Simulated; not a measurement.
**What each rung costs, and what it gives**

Saddle point of CH$_{4}$Cl$_{2}$Ge, closed shell (CH₃ClGe ([CH3][Ge][Cl]) + HCl → GeCl₂ + CH₄; bonds formed: Ge1–Cl4, C2–H3; bonds broken: Ge1–C2, H3–Cl4), PBE0-D4/def2-TZVP structure:

```csv
atom,x (Å),y (Å),z (Å)
Ge1,-0.3939,0.3389,-1.4269
C2,0.8058,-0.1220,0.2874
H3,-0.5952,-0.7551,0.2334
Cl4,-1.8873,-1.3235,-0.1711
Cl5,-1.2698,2.1559,-0.5362
H6,1.4387,-0.9932,0.1133
H7,1.4071,0.7852,0.1601
H8,0.4947,-0.0861,1.3400
```

Barriers are electronic and count from the start structure reached by relaxing down the imaginary mode.

Computed with an electronic-structure code (basis: as named in each row); correlated methods freeze the cores. Filled d shells of the heavier atoms are correlated. The def2 sets are not built for correlating such inner shells, so the correlated values are less sure here. B3LYP uses VWN-RPA correlation. Extrapolation: Hartree–Fock as exp(−7.88 √X), correlation as X^−2.97.

Times are rough, for one single point on 4 threads of a shared host (Arm Neoverse V1).

The estimate by CCSD(T) at an estimated basis limit (MP2 extrapolated from triple and quadruple zeta, plus CCSD(T) − MP2 in triple zeta) is 58.6 kJ/mol.

```csv
method,basis,time (s),barrier (kJ/mol),method less estimate
HF,STO-3G,under 1,132.8,74.2
PBE-D4,STO-3G,under 1,28.5,-30.1
SPW92,def2-SVP,under 1,12.6,-45.9
PBE-D4,def2-SVP,under 1,31.2,-27.3
B3LYP-D4,6-31G,under 1,58.4,-0.2
SPW92,def2-TZVPP,1,11.4,-47.2
PBE0-D4,def2-SVP,1,46.5,-12.1
PBE-D4,def2-TZVPP,2,28.5,-30.1
BLYP-D4,def2-TZVPP,2,43.9,-14.7
B3LYP-D4,def2-TZVPP,3,52.7,-5.9
BHLYP-D4,def2-TZVPP,3,69.3,10.7
PBE0-D4,def2-TZVPP,3,41.2,-17.4
CAM-B3LYP-D4,def2-TZVPP,3,59.3,0.7
r2SCAN-D4,def2-TZVPP,4,34.4,-24.2
RPA on PBE,def2-TZVPP,4,61.3,2.8
CCSD(T),def2-SVP,4,78.1,19.5
wB97M-V,def2-SVP,5,61.5,2.9
r2SCAN0-D4,def2-TZVPP,5,44.5,-14.1
B2PLYP,def2-TZVPP,6,55.0,-3.5
PBE-QIDH,def2-TZVPP,6,50.8,-7.8
wB97X-V,def2-TZVPP,8,59.8,1.2
B97M-V,def2-TZVPP,9,52.0,-6.6
wB97M-V,def2-TZVPP,9,57.1,-1.4
MP2,def2-QZVPP,19,50.5,-8.1
CCSD(T),def2-TZVPP,110,61.8,3.2
```

All methods are single points on the PBE0-D4 structures.

T1 diagnostic: at most 0.012.

Labels in which every atom is bracketed show which atoms are joined, not bond orders.
